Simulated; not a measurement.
Reactions of CH8ClInSiSn (`[CH3][SnH2][SiH2][InH][Cl]`).

Computed with an electronic-structure code on PBE0-D4/def2-TZVP structures; ΔE is electronic, products minus reactants. CCSD(T)/CBS adds triple-zeta CCSD(T) − MP2 to the extrapolated MP2 energy (def2 sets, frozen cores). This one scheme is used for every species, atoms too. DFT in def2-TZVPP. B3LYP here is the variant with VWN-RPA as its local correlation; programs differ in this. Open shells (•) are unrestricted, without spin–orbit coupling. Spin–orbit coupling would lower the free atoms: a little for C, Cl, Si; strongly for In, Sn. def2 core potentials past Kr. For In, Se, Sn outer-core shells are correlated without core-valence functions, so the limit isn't a true one: a few kJ/mol of doubt a bond, and 10 to 20 or more in all where bonds break to atoms. Scalar relativity is left out up to krypton. Each species was taken in one conformer, which may not be the lowest.

```json
{"reaction": "`[CH3][SnH2][SiH2][InH][Cl]` + HCl → `[CH3][SnH2][SiH2]Cl` + `[Cl][InH2]`", "CCSD(T)/CBS(def2) (kJ/mol)": "-32"}
{"reaction": "`[CH3][SnH2][SiH2][InH][Cl]` + H₂O → `[CH3][SnH2][SiH2]O` + `[Cl][InH2]`", "CCSD(T)/CBS(def2) (kJ/mol)": "?"}
{"reaction": "`[CH3][SnH2][SiH2][InH][Cl]` + NH₃ → `[CH3][SnH2][SiH2]N` + `[Cl][InH2]`", "CCSD(T)/CBS(def2) (kJ/mol)": "26"}
{"reaction": "`[CH3][SnH2][SiH2][InH][Cl]` + H₂O → `[OH][InH][Cl]` + `[CH3][SnH2][SiH3]`", "CCSD(T)/CBS(def2) (kJ/mol)": "?"}
{"reaction": "`[CH3][SnH2][SiH2][InH][Cl]` + `C[SeH]` → `C[Se][InH][Cl]` + `[CH3][SnH2][SiH3]`", "CCSD(T)/CBS(def2) (kJ/mol)": "-62"}
{"reaction": "`[CH3][SnH2][SiH2][InH][Cl]` + NH₃ → `[NH2][InH][Cl]` + `[CH3][SnH2][SiH3]`", "CCSD(T)/CBS(def2) (kJ/mol)": "39"}
{"reaction": "`[CH3][SnH2][SiH2][InH][Cl]` + `N=C=O` → `O=C=[N][InH][Cl]` + `[CH3][SnH2][SiH3]`", "CCSD(T)/CBS(def2) (kJ/mol)": "-14"}
{"reaction": "`[CH3][SnH2][SiH2][InH][Cl]` → C• + Cl• + 8 H• + In• + Si• + Sn•", "CCSD(T)/CBS(def2) (kJ/mol)": "3701"}
{"reaction": "`[CH3][SnH2][SiH2][InH][Cl]` + `CC(C)N` → `CC(C)[NH][InH][Cl]` + `[CH3][SnH2][SiH3]`", "CCSD(T)/CBS(def2) (kJ/mol)": "30"}
{"reaction": "`[CH3][SnH2][SiH2][InH][Cl]` + H–F → `[CH3][SnH2][SiH2]F` + `[Cl][InH2]`", "CCSD(T)/CBS(def2) (kJ/mol)": "?"}
```

(1) Fill in the missing values. (An estimate is asked.)

Largest T1 diagnostic: 0.018, for `N=C=O`.

Results:

(1) The program gave: `[CH3][SnH2][SiH2][InH][Cl]` + H₂O → `[CH3][SnH2][SiH2]O` + `[Cl][InH2]`: -13.2 kJ/mol; `[CH3][SnH2][SiH2][InH][Cl]` + H₂O → `[OH][InH][Cl]` + `[CH3][SnH2][SiH3]`: +21.3 kJ/mol; `[CH3][SnH2][SiH2][InH][Cl]` + H–F → `[CH3][SnH2][SiH2]F` + `[Cl][InH2]`: -55.7 kJ/mol.

Wall times of runs on species here (2 to 15 atoms): PBE0-D4/def2-TZVPP single point (19 runs), 0.15 to 12 s each on 2 to 4 threads, plus one NVIDIA H100 GPU for 2 of the runs; PBE0-D4/def2-TZVP relaxation (19 runs), 0.65 s to 3.6 min each on 2 to 4 threads, plus one NVIDIA H100 GPU for 2 of the runs; CCSD(T)/def2-TZVPP single point (19 runs), 0.25 s to 6.3 min each on 2 to 4 threads, plus one NVIDIA H100 GPU for 2 of the runs; PBE0-D4/def2-TZVP vibrational analysis (14 runs), 0.8 s to 2.7 min each on 2 to 4 threads, plus one NVIDIA H100 GPU for one of the runs. They ran on various AMD EPYC and Arm Neoverse processors (where recorded). Some hosts and some GPUs were shared, so the times are rough. The program was a development build.
